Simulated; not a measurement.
Reactions of BrH4InOSSi (`[SiH3][O][In]([SH])[Br]`).

Isolated molecules relaxed with PBE0-D4/def2-TZVP; ΔE leaves out vibrations. CCSD(T)/CBS adds triple-zeta CCSD(T) − MP2 to the extrapolated MP2 energy (def2 sets, frozen cores). DFT in def2-TZVPP. def2 core potentials past Kr. For Br, I, In, Mg, Se outer-core shells are correlated without core-valence functions, which leaves a few kJ/mol of doubt a bond. Scalar relativity is left out up to krypton. One conformer a species, not always the lowest.

```
                                                                                             reaction  PBE0-D4 (kcal/mol)
                        `[SiH3][O][In]([SH])[Br]` + `FC(Br)I` → `[SH][In]([Br])[Br]` + `FC(I)O[SiH3]`               -29.3
        `[SiH3][O][In]([SH])[Br]` + `[SiH3][AlH][SH]` → `[SiH3][AlH][S][SiH3]` + `[OH][In]([SH])[Br]`                 6.4
    `[SiH3][O][In]([SH])[Br]` + `[OH][Zn][O][SiH3]` → `[SiH3][O][Zn][O][SiH3]` + `[OH][In]([SH])[Br]`                -1.4
                    `[SiH3][O][In]([SH])[Br]` + `NB(Cl)CF` → `[NH2][In]([SH])[Br]` + `FCB(Cl)O[SiH3]`                 3.6
               `[SiH3][O][In]([SH])[Br]` + `O=C(O)[SeH]` → `[OH][In]([SH])[Br]` + `O=C([SeH])O[SiH3]`                 5.0
              `[SiH3][O][In]([SH])[Br]` + `C[O][Mg][OH]` → `C[O][Mg][O][SiH3]` + `[OH][In]([SH])[Br]`                -5.4
             `[SiH3][O][In]([SH])[Br]` + `OB(O)O[SiH3]` → `OB(O[SiH3])O[SiH3]` + `[OH][In]([SH])[Br]`                 5.2
`[SiH3][O][In]([SH])[Br]` + `[NH2][In]([SH])[SH]` → `[SH][In]([SH])[Br]` + `[NH2][In]([SH])[O][SiH3]`                -1.5
              `[SiH3][O][In]([SH])[Br]` + `[SiH3]C[SeH]` → `[SiH3]C[Se][SiH3]` + `[OH][In]([SH])[Br]`                 7.3
                               `[SiH3][O][In]([SH])[Br]` + `NCF` → `FCN[SiH3]` + `[OH][In]([SH])[Br]`                13.5
```

(1) Give the CCSD(T)/CBS values in the same order. (Best estimate.)

Largest T1 diagnostic: 0.016, for `[OH][Zn][O][SiH3]`.

Answers

(1) Computed: -25.3, 9.5, -1.0, 3.8, 5.2, -5.5, 6.3, -1.3, 10.3, 15.0 kcal/mol.

Wall times of runs on species here (5 to 13 atoms): PBE0-D4/def2-TZVPP single point (25 runs), 1.1 to 15 s each on 2 to 4 threads, plus one NVIDIA H100 GPU for 2 of the runs; PBE0-D4/def2-TZVP vibrational analysis (18 runs), 32 s to 3.2 min each on 2 to 4 threads, plus one NVIDIA H100 GPU for one of the runs. They ran on various AMD EPYC, Arm Neoverse and Intel Xeon processors (where recorded). Some hosts and some GPUs were shared, and the program was a development build.
